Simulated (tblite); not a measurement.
Compound: C8H8Cl (doublet state).
Numbering: `[Cl:1]/[CH:2]=[CH:3]/[C:4]#[C:5][CH:6]1[CH2:7][CH:8][CH2:9]1` (hydrogens: H10 on C2; H11 on C3; H12 on C6; H13, H14 on C7; H15 on C8; H16, H17 on C9)

A start from a force field or distance geometry was refined with GFN2-xTB geometry optimisation, gas phase (tblite). Values at the start:

| coordinate | start |
| --- | --- |
| Cl1–C2 | 1.729 Å |
| C2=C3 | 1.320 Å |
| C2–H10 | 1.088 Å |
| C3–C4 | 1.432 Å |
| C3–H11 | 1.085 Å |
| C4≡C5 | 1.199 Å |
| C5–C6 | 1.452 Å |
| C6–C7 | 1.537 Å |
| C6–H12 | 1.098 Å |
| C7–C8 | 1.464 Å |
| C7–H13 | 1.101 Å |
| C7–H14 | 1.098 Å |
| C8–H15 | 1.084 Å |
| Cl1–C2–C3 | 122.4° |
| C2–C3–C4 | 121.0° |
| C3–C4–C5 | 178.6° |
| C4–C5–C6 | 178.7° |
| C5–C6–C7 | 115.6° |
| C6–C7–C8 | 88.2° |
| C7–C6–C9 | 86.4° |
| C7–C8–C9 | 91.7° |
| C5–C6–C7–C8 | 134° |
| C5–C6–C9–C8 | -134° |
| C6–C7–C8–C9 | -18° |
| C7–C8–C9–C6 | 18° |

Problem. How do these coordinates change at the GFN2-xTB level?

Solution. 
```
 coordinate  GFN2-xTB (Å or °)  change
      C3–C4              1.407  -0.025
      C7–C8              1.481  +0.017
      C6–C7              1.553  +0.016
      C5–C6              1.438  -0.014
     C8–H15              1.070  -0.014
      C2=C3              1.331  +0.011
     Cl1–C2              1.719  -0.010
     C2–H10              1.079  -0.009
     C7–H13              1.095  -0.006
      C4≡C5              1.205  +0.006
     C6–H12              1.092  -0.006
     C3–H11              1.082  -0.003
     C7–H14              1.096  -0.002
   C7–C8–C9               94.5    +2.8
   C7–C6–C9               88.9    +2.5
   C3–C4–C5              177.2    -1.4
   C2–C3–C4              122.3    +1.3
   C4–C5–C6              177.9    -0.8
   C5–C6–C7              115.4    -0.2
  Cl1–C2–C3              122.6    +0.2
   C6–C7–C8               88.2     0.0
C7–C8–C9–C6                  2     -16
C6–C7–C8–C9                 -2     +16
C5–C6–C7–C8                120     -14
C5–C6–C9–C8               -120     +14
```

The energy falls by 0.212 eV over 73 L-BFGS steps, the largest force on an atom goes from 1.57 to 0.009 eV/Å, and the atoms move by 0.176 Å rms after alignment. The bond that changes most is C3–C4 (ends: carbon bonded to 2 C and H; carbon bonded to 2 C), which shortens by 0.025 Å. Bonds longer at the end by more than 0.005 Å: 7 of 17; shorter: 7. Among the dihedrals that turn most is H12–C6–C9–H17, from -151° to -130°. Rotational constants go from 5661, 390.4, 386.4 to 5310, 397.5, 393.1 MHz.

The run took 0.43 s of wall time on one thread, Arm Neoverse V2 (aarch64), no GPU, shared host with 96 logical CPUs at a one-minute load of 47.

Its lowest GFN2-xTB frequency is 10i cm⁻¹, too small to tell a flat minimum from a shallow saddle.

The numbers are calculated, not measured.
